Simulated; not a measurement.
Exchange energies: the exact (Fock) value of the Kohn-Sham orbitals and density-functional approximations, as 100 (|E| - |E exact|)/|E exact|, negative where the magnitude is too small. Species: No+ [Rn] 5f14 7s1; Ra [Rn] 7s2. Calculated with a radial shooting solver on a logarithmic mesh with Libxc functionals: non-relativistic Kohn-Sham, PBE, spin-polarised, spherical densities, point nucleus. Every spin shell is full or empty, so the densities are truly spherical. Functionals are evaluated on that one density, not self-consistently.

functional	No+	Ra
exact (hartree)	-511.626	-401.304
LDA	-3.36	-3.69
PBE	-0.29	-0.38
PBEsol	-1.58	-1.77
revPBE	-0.22	-0.30
RPBE	-0.19	-0.27
PW91	+0.08	0.00
AM05	-3.20	-3.51
B86b	+0.02	-0.05
TPSS	-0.45	-0.49
revTPSS	-0.85	-0.93
SCAN	+0.02	0.00
r2SCAN	-0.21	-0.24
Tao-Mo	-0.79	-0.87
TASK	-1.63	-1.80

Time and hardware: of two timed runs behind this, the shorter took 0.45 s of wall time and the longer 0.52 s, on one thread (processor not recorded).
